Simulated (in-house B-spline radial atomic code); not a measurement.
Ionisation energies along the 15-electron series, configuration 1s2 2s2 2p6 3s2 3p1/2(2) 3p3/2(1), as differences of self-consistent energies. Dirac energy differences include first-order Breit, QED and recoil terms. NIST's values go from ground level to ground level; the uncertainty of those that are theory runs from under 0.1 % in few-electron ions to several per cent in heavy many-electron ones. Computed with a radial B-spline atomic code at the basis-set limit: Dirac-Hartree-Fock, jj configuration that fills j = l - 1/2 first, finite nuclei.

For ions that NIST doesn't list, the configuration is carried over from the isoelectronic series.

A number in brackets counts the electrons of a j subshell.

| ion | configuration after | ionisation energy (eV) | IE/(q+1)² (eV) | -ε less Coulomb ΔSCF (eV) | Breit and QED recoil part (eV) | tabulated value (eV) | tabulated kind | computed minus tabulated (eV) |
| --- | --- | --- | --- | --- | --- | --- | --- | --- |
| Am80+ | [Ne] 3s2 3p1/2(2) | 10997.7 | 1.6762 | 0.64718 | -14.665 | 11000 | tabulated theory | -2 |
| Cm81+ | [Ne] 3s2 3p1/2(2) | 11269.4 | 1.676 | 0.64801 | -15.204 | 11270 | tabulated theory | -1 |
| Bk82+ | [Ne] 3s2 3p1/2(2) | 11544.7 | 1.6758 | 0.64883 | -15.758 | 11550 | tabulated theory | -5 |
| Cf83+ | [Ne] 3s2 3p1/2(2) | ? | ? | ? | ? | ? | tabulated theory | ? |
| Es84+ | [Ne] 3s2 3p1/2(2) | 12106.3 | 1.6756 | 0.65042 | -16.907 | 12110 | tabulated theory | -4 |
| Fm85+ | [Ne] 3s2 3p1/2(2) | 12392.6 | 1.6756 | 0.65119 | -17.503 | 12390 | tabulated theory | 3 |
| Md86+ | [Ne] 3s2 3p1/2(2) | 12682.5 | 1.6756 | 0.65193 | -18.114 | 12680 | tabulated theory | 3 |
| No87+ | [Ne] 3s2 3p1/2(2) | 12976.1 | 1.6756 | 0.65265 | -18.74 | 12980 | tabulated theory | -4 |
| Lr88+ | [Ne] 3s2 3p1/2(2) | 13273.5 | 1.6757 | 0.65334 | -19.381 | 13300 | tabulated theory | -27 |
| Rf89+ | [Ne] 3s2 3p1/2(2) | ? | ? | ? | ? | ? | tabulated theory | ? |
| Db90+ | [Ne] 3s2 3p1/2(2) | 13879.3 | 1.676 | 0.65462 | -20.71 | 13900 | tabulated theory | -21 |
| Sg91+ | [Ne] 3s2 3p1/2(2) | 14187.8 | 1.6763 | 0.65521 | -21.398 | 14200 | tabulated theory | -12 |
| Bh92+ | [Ne] 3s2 3p1/2(2) | 14500.1 | 1.6765 | 0.65576 | -22.103 | 14500 | tabulated theory | 0 |
| Hs93+ | [Ne] 3s2 3p1/2(2) | 14816.1 | 1.6768 | 0.65626 | -22.824 | 14800 | tabulated theory | 16 |
| Mt94+ | [Ne] 3s2 3p1/2(2) | 15136.0 | 1.6771 | 0.65673 | -23.564 | 15100 | tabulated theory | 36 |
| Ds95+ | [Ne] 3s2 3p1/2(2) | 15459.7 | 1.6775 | 0.65714 | -24.32 | 15500 | tabulated theory | -40 |
| Rg96+ | [Ne] 3s2 3p1/2(2) | ? | ? | ? | ? | - | - | - |
| Cn97+ | [Ne] 3s2 3p1/2(2) | 16118.5 | 1.6783 | 0.65777 | -25.883 | - | - | - |
| Fl99+ | [Ne] 3s2 3p1/2(2) | 16792.8 | 1.6793 | 0.65814 | -27.512 | - | - | - |
| Mc100+ | [Ne] 3s2 3p1/2(2) | 17135.8 | 1.6798 | 0.6582 | -28.35 | - | - | - |
| Lv101+ | [Ne] 3s2 3p1/2(2) | 17482.7 | 1.6804 | 0.65817 | -29.204 | - | - | - |
| Ts102+ | [Ne] 3s2 3p1/2(2) | 17833.5 | 1.681 | 0.65805 | -30.074 | - | - | - |
| Og103+ | [Ne] 3s2 3p1/2(2) | 18188.2 | 1.6816 | 0.65782 | -30.96 | - | - | - |

Fill in the row of Cf83+.

ionisation energy (eV): 11823.7; IE/(q+1)² (eV): 1.6757; -ε less Coulomb ΔSCF (eV): 0.64964; Breit and QED recoil part (eV): -16.325; tabulated value (eV): 11820; computed minus tabulated (eV): 4.

Fill in the row of Rf89+.

ionisation energy (eV): 13574.5; IE/(q+1)² (eV): 1.6759; -ε less Coulomb ΔSCF (eV): 0.654; Breit and QED recoil part (eV): -20.038; tabulated value (eV): 13600; computed minus tabulated (eV): -25.

Fill in the row of Rg96+.

ionisation energy (eV): 15787.2; IE/(q+1)² (eV): 1.6779; -ε less Coulomb ΔSCF (eV): 0.65748; Breit and QED recoil part (eV): -25.093.

Cost: 46 timed runs behind this took 0.12 to 0.23 s of wall time each (median 0.17 s), on one thread (processor not recorded).
